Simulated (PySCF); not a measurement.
Several molecules and their computed UV-vis stick spectra, shuffled. Computed, not measured: PySCF 2.14.0, density-fitted response routines, TDDFT wB97X-D/def2-SVPD, vertical, gas phase, core orbitals frozen in the response. Geometries: GFN2-xTB; one conformer of each isolated species. Triplets are in the Tamm–Dancoff approximation.

A. `C1=CC(P2CC2)=CC=N1`
B. `n1(cc(pc1)C#C)CC`
C. `[C-]#[N+]C(C)(C)C`
D. `FC(F)(F)CC(F)(F)F`
E. `C/C=C/N=C/C`

Lowest singlet levels (six at most, fewer where fewer were computed) with oscillator strengths:

1. 259 nm (f 0.000); 212 nm (f 0.789); 177 nm (f 0.005); 168 nm (f 0.000); 168 nm (f 0.094); 168 nm (f 0.001); T1 3.44 eV
2. 110 nm (f 0.010); 106 nm (f 0.075); 103 nm (f 0.024); 103 nm (f 0.000); 102 nm (f 0.000); 102 nm (f 0.000); T1 10.95 eV
3. 237 nm (f 0.077); 232 nm (f 0.008); 218 nm (f 0.002); 213 nm (f 0.306); 207 nm (f 0.003); 202 nm (f 0.284); T1 3.64 eV
4. 152 nm (f 0.000); 150 nm (f 0.127 summed over 2 states); 147 nm (f 0.010 summed over 2 states); 138 nm (f 0.048); 134 nm (f 0.147 summed over 2 states); T1 6.10 eV
5. 254 nm (f 0.007); 236 nm (f 0.001); 225 nm (f 0.033); 215 nm (f 0.161); 198 nm (f 0.003); 196 nm (f 0.002); T1 4.25 eV

Question: Which spectrum belongs to which structure?

Answer: 1 = E, 2 = D, 3 = B, 4 = C, 5 = A.
- A: S1 at 4.89 eV, HOMO-1→LUMO (56%), HOMO→LUMO (40%); Löwdin shares by element: HOMO phosphorus 36%, carbon 18% or more, nitrogen 15% (atoms not listed hold the other 31%); LUMO carbon 44% or more, nitrogen 20% (atoms not listed hold the other 36%); HOMO -9.01 and LUMO 0.63 eV; point group Cs.
- B: S1 at 5.23 eV, HOMO→LUMO (79%), HOMO-1→LUMO+1 (11%); Löwdin shares by element: HOMO carbon 57% or more, phosphorus 14% (atoms not listed hold the other 29%); LUMO carbon 40% or more, phosphorus 37% (atoms not listed hold the other 23%); HOMO -8.18 and LUMO 1.17 eV.
- C: S1 at 8.14 eV, HOMO-2/HOMO-1→LUMO+1/LUMO+2 (≥72%); Löwdin shares by element: HOMO carbon 81% or more, nitrogen 16%; LUMO carbon 45% or more, hydrogen 7% or more (atoms not listed hold the other 48%); HOMO -10.48 and LUMO 2.09 eV; point group C3v, 1 of its 8 listed states under f = 0.0005.
- D: S1 at 11.22 eV, HOMO→LUMO (91%); Löwdin shares by element: HOMO fluorine 32% or more, carbon 29% or more (atoms not listed hold the other 38%); LUMO carbon 34% or more, hydrogen 26% (atoms not listed hold the other 40%); HOMO -13.35 and LUMO 2.13 eV; point group C2v, 3 of its 6 listed states under f = 0.0005.
- E: S1 at 4.78 eV, HOMO-1→LUMO (98%); Löwdin shares by element: HOMO carbon 66% or more, nitrogen 14% (atoms not listed hold the other 20%); LUMO carbon 58% or more, nitrogen 19% (atoms not listed hold the other 23%); HOMO -8.38 and LUMO 1.08 eV; point group Cs, 2 of its 6 listed states under f = 0.0005.
A and E have S1 within 0.11 eV of each other; their strongest listed levels stand at 5.77 eV (f 0.161) and 5.85 eV (f 0.789).

A slash joins orbitals within 0.01 eV of each other, whose weights are summed (≥ marks a lower bound).

Cost: 5 timed runs behind this (TDDFT wB97X-D/def2-SVPD; inputs of 11 to 17 atoms) took 30 s to 1.8 min of wall time each (median 44 s), on one thread of Arm Neoverse N1 or Intel Xeon 6975P-C (where recorded). Some hosts were shared with other jobs, which can slow a run.
